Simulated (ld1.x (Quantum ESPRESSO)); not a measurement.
## PBE ultrasoft dataset for Ba, scalar-relativistic all-electron reference.

ld1.x (Quantum ESPRESSO) 7.5 was run on this input:

```
&input
   title='Ba', zed=56., rel=1, dft='PBE', iswitch=3,
   config='[Xe] 5d0 6s2 6p0',
   nld=3, rlderiv=4.85, eminld=-4.0, emaxld=5.0, deld=0.02
 /
 &inputp
   pseudotype=3, tm=.true., lloc=-1, rcloc=4.25,
   nlcc=.false.,
   which_augfun='PSQ', rmatch_augfun=1.80,
   file_pseudopw='Ba.UPF', file_wfcaegen='ae.wfc', file_wfcncgen='nc.wfc', file_beta='beta', file_chi='chi', file_wfcusgen='us.wfc'
 /
6
5S  1  0   2.00   0.00  2.40  2.80  0.0
6S  2  0   2.00   0.00  2.40  2.80  0.0
5P  2  1   6.00   0.00  2.50  3.00  0.0
6P  3  1   0.00   0.00  2.50  3.00  0.0
5D  3  2   0.00   0.00  3.25  4.45  0.0
5D  3  2   0.00   4.95  3.25  4.45  0.0
 &test
   configts(1)='5s2 5p6 5d0 6s2 6p0'
 /
```

Command:

```bash
ld1.x < Ba.in > Ba.out
```

The program printed (shortened: banner, matrices, multipoles, cross overlaps and the repeated all-electron block are left out):

```
[... start of the log left out ...]
     s(3S/3S) =  1.000000  <r> =   0.2919  <r2> =    0.0974  r(max) =   0.2657
     s(3P/3P) =  1.000000  <r> =   0.2899  <r2> =    0.0975  r(max) =   0.2591
     s(4S/4S) =  1.000000  <r> =   0.6739  <r2> =    0.5124  r(max) =   0.6217
     s(4P/4P) =  1.000000  <r> =   0.7155  <r2> =    0.5822  r(max) =   0.6535
     s(3D/3D) =  1.000000  <r> =   0.2666  <r2> =    0.0839  r(max) =   0.2148
     s(5S/5S) =  1.000000  <r> =   1.6386  <r2> =    3.0189  r(max) =   1.4728
     s(5P/5P) =  1.000000  <r> =   1.9202  <r2> =    4.1873  r(max) =   1.6689
     s(4D/4D) =  1.000000  <r> =   0.8004  <r2> =    0.7442  r(max) =   0.6957
     s(5D/5D) =  1.000000  <r> =   3.5600  <r2> =   15.5520  r(max) =   2.4897
     s(6S/6S) =  1.000000  <r> =   4.7902  <r2> =   25.9466  r(max) =   4.1564
     s(6P/6P) =  1.000000  <r> =   6.4470  <r2> =   47.4223  r(max) =   5.4040

     ------------------------ End of All-electron run ------------------------

     --------------------- Generating US pseudopotential ---------------------

      Generating local potential from pseudized AE potential:
      Matching radius rcloc =   4.2500

      Local pseudo, rcloc= 4.262 Estimated cut-off energy=     3.47 Ry
      Wfc-us  5S rcutus= 2.786  Estimated cut-off energy=     7.23 Ry
      Wfc-us  6S rcutus= 2.786  Estimated cut-off energy=    14.66 Ry
      Wfc-us  5P rcutus= 3.003  Estimated cut-off energy=     9.47 Ry
      Wfc-us  6P rcutus= 3.003  Estimated cut-off energy=    17.43 Ry
      Wfc-us  5D rcutus= 4.480  Estimated cut-off energy=     5.77 Ry
      Wfc-us  5D rcutus= 4.480  Estimated cut-off energy=     7.35 Ry

     Q pseudized with Bessel functions
     Expected ecutrho=     108.4773 due to l1=  2   l2=  2

 %%%%%%%%%%%%%%%%%%%%%%%%%%%%%%%%%%%%%%%%%%%%%%%%%%%%%%%%%%%%%%%%%%%%%%%%%%%%%%
     Error in routine chargeps (1):
     negative rho
 %%%%%%%%%%%%%%%%%%%%%%%%%%%%%%%%%%%%%%%%%%%%%%%%%%%%%%%%%%%%%%%%%%%%%%%%%%%%%%

     stopping ...
```

The run stopped because the spherical valence density built from the smooth waves and the augmentation charge turned negative at some radius.

The run took about 0.16 s on one core of a shared server CPU.
